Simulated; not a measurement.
`C/N=[C](\C)[GaH2]` + ethanol → `CC[O][GaH2]` + `C/C=N/C`  (ligand exchange at a Ga–C bond)

Gas-phase electronic energies from the program, PBE0-D4/def2-TZVP geometries. CCSD(T)/CBS is the MP2 limit (def2-TZVPP, def2-QZVPP) plus CCSD(T) − MP2 in def2-TZVPP, frozen cores. Double bonds are as drawn, so ΔE can hold a change between cis and trans. Functionals use def2-TZVPP. B3LYP here is the variant with VWN-RPA as its local correlation; programs differ in this. For Ga outer-core shells are correlated without core-valence functions, which leaves a few kJ/mol of doubt a bond. Scalar relativity is left out up to krypton. Each species was taken in one conformer, which may not be the lowest.

Problem. Is it downhill or uphill in electronic energy at CCSD(T)/CBS, and by how much? (An estimate is asked.)

Solution. The calculation gave: Downhill: ΔE = -94.5 kJ/mol.

Problem. What do these levels give: PBE-D4, r2SCAN-D4, PBE0-D4, B3LYP-D4, ωB97X-V, B2PLYP, PBE, PBE0, CCSD(T)/def2-TZVPP, HF/def2-QZVPP, SCS-MP2/def2-QZVPP, CCSD/CBS(def2)? (An estimate is asked.)

Solution. Computed: PBE-D4 -93.2, r2SCAN-D4 -100.8, PBE0-D4 -92.7, B3LYP-D4 -99.3, ωB97X-V -98.6, B2PLYP -102.8, PBE -94.9, PBE0 -94.2, CCSD(T)/def2-TZVPP -97.4, HF/def2-QZVPP -110.4, SCS-MP2/def2-QZVPP -99.9, CCSD/CBS(def2) -95.8 kJ/mol.

Largest T1 diagnostic among the species: 0.014.

In def2-TZVPP, CCSD(T) changes the Hartree–Fock value by +11.5 kJ/mol (the triples alone add +1.2 kJ/mol) and MP2 changes it by +10.4 kJ/mol.

Wall-clock times of runs on species here (9 to 13 atoms): PBE-D4/def2-TZVPP single point (4 runs), 2.1 to 7.5 s each on 2 to 4 threads, plus one NVIDIA H100 GPU for one of the runs; PBE0-D4/def2-TZVP vibrational analysis (3 runs), 63 s to 2.6 min each on 2 to 4 threads. They ran on AMD EPYC 7R13 or Arm Neoverse V1 (where recorded). Some hosts and some GPUs were shared, and the program was a development build.
